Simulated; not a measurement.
Values are calculated unless marked as measured or tabulated.
Cm VII, 90 electrons, occupied as [Xe] 4f14 5d10 5f(5/2: 5, 7/2: 0) 6s1 6p6 (not the ground configuration). Code: a radial shooting solver on a logarithmic mesh with Libxc functionals. Model: Dirac Kohn-Sham, relativistic LDA (MacDonald-Vosko exchange, VWN5 correlation), spin-unpolarised, spherical densities, finite nucleus; Fermi nuclear charge, rms radius 5.8153 fm.

Unscreened Slater integrals over Kohn-Sham orbitals (cm^-1). Large and small components are both included. Empty in this configuration: 5f7/2.

| integral | value |
|---|---|
| F0(5f5/2,5f5/2) | 185030 |
| F2(5f5/2,5f5/2) | 94053 |
| F4(5f5/2,5f5/2) | 62115 |
| F0(5f5/2,6p3/2) | 142780 |
| F2(5f5/2,6p3/2) | 62092 |
| G2(5f5/2,6p3/2) | 35405 |
| G4(5f5/2,6p3/2) | 27442 |
| F0(5f5/2,6p1/2) | 155600 |
| G2(5f5/2,6p1/2) | 49801 |
| F0(5f5/2,6s1/2) | 164130 |
| G3(5f5/2,6s1/2) | 49457 |
| F0(5f5/2,5f7/2) | 183360 |
| F2(5f5/2,5f7/2) | 93198 |
| F4(5f5/2,5f7/2) | 61535 |
| G2(5f5/2,5f7/2) | 93067 |
| G4(5f5/2,5f7/2) | 61463 |
| G6(5f5/2,5f7/2) | 45370 |
| F0(6p3/2,6p3/2) | 125020 |
| F2(6p3/2,6p3/2) | 69106 |
| F0(6p3/2,6p1/2) | 131820 |
| G2(6p3/2,6p1/2) | 68056 |
| F0(6p3/2,6s1/2) | 135880 |
| G1(6p3/2,6s1/2) | 81494 |
| F0(6p3/2,5f7/2) | 142130 |
| F2(6p3/2,5f7/2) | 62637 |
| G2(6p3/2,5f7/2) | 36763 |
| G4(6p3/2,5f7/2) | 28322 |
| F0(6p1/2,6p1/2) | 140620 |
| F0(6p1/2,6s1/2) | 146010 |
| G1(6p1/2,6s1/2) | 101310 |
| F0(6p1/2,5f7/2) | 154740 |
| G4(6p1/2,5f7/2) | 38025 |
| F0(6s1/2,6s1/2) | 152320 |
| F0(6s1/2,5f7/2) | 163110 |
| G3(6s1/2,5f7/2) | 50439 |
| F0(5f7/2,5f7/2) | 181730 |
| F2(5f7/2,5f7/2) | 92416 |
| F4(5f7/2,5f7/2) | 61018 |
| F6(5f7/2,5f7/2) | 45036 |

The calculation behind this took 0.18 s on one thread (processor not recorded).
